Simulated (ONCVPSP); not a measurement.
Fr: ONCV pseudisation with PBE, scalar-relativistic reference atom.

francium, optimised norm-conserving Vanderbilt (ONCV), made with ONCVPSP 4.0.1 (PBE, scalar-relativistic). Core [Xe] 4f14 5d10, reference 6s2 6p6 (charge +1). Waves: 6s: rc 1.80 bohr, ncon 4, nbas 7, qcut 3.2 1/bohr, 3 projectors, debl 3.8 Ha; 6p: rc 3.65 bohr, ncon 4, nbas 8, qcut 4.7 1/bohr, 2 projectors, debl 0.9 Ha; d scattering state at 0.24 Ha: rc 3.65 bohr, ncon 4, nbas 8, qcut 2.5 1/bohr, 2 projectors, debl 2.6 Ha. Local part: polynomial inside 1.15 bohr (lpopt 5, dvloc0 0 Ha). Core correction: polynomial model core, fcfact 0.16.

In the d channel the program set the typed energies aside and used 0.050, 2.650 Ha.

All-electron outer shells of the reference configuration (PBE, scalar-relativistic, ld1.x):

```tsv
shell	level (eV)	outermost node (bohr)	outermost maximum (bohr)
6p	-17.41	1.01	1.93
```

What the tests gave:

```json
{
 "Cutoffs needed": "33 Ha and 39 Ha (the cutoffs (Ha) at which the residual kinetic energy of the hardest occupied pseudo-wave falls to 1 and 0.1 mHa per electron)",
 "Ghost test": "ghosts flagged at negative energy: p at -87.4 eV, s at -6.7 eV; GHOST(+) flagged for d at 47.0 eV; a true bound ghost makes a file unfit for plane-wave use",
 "Configuration tests": "3 of 4 tests not solved or not reliable",
 "rms error of d²Exc/dni dnj": "6.70 mHa without and 0.71 mHa with the model core"
}
```

Generation and tests took about 4.2 s on one core of a shared server CPU.
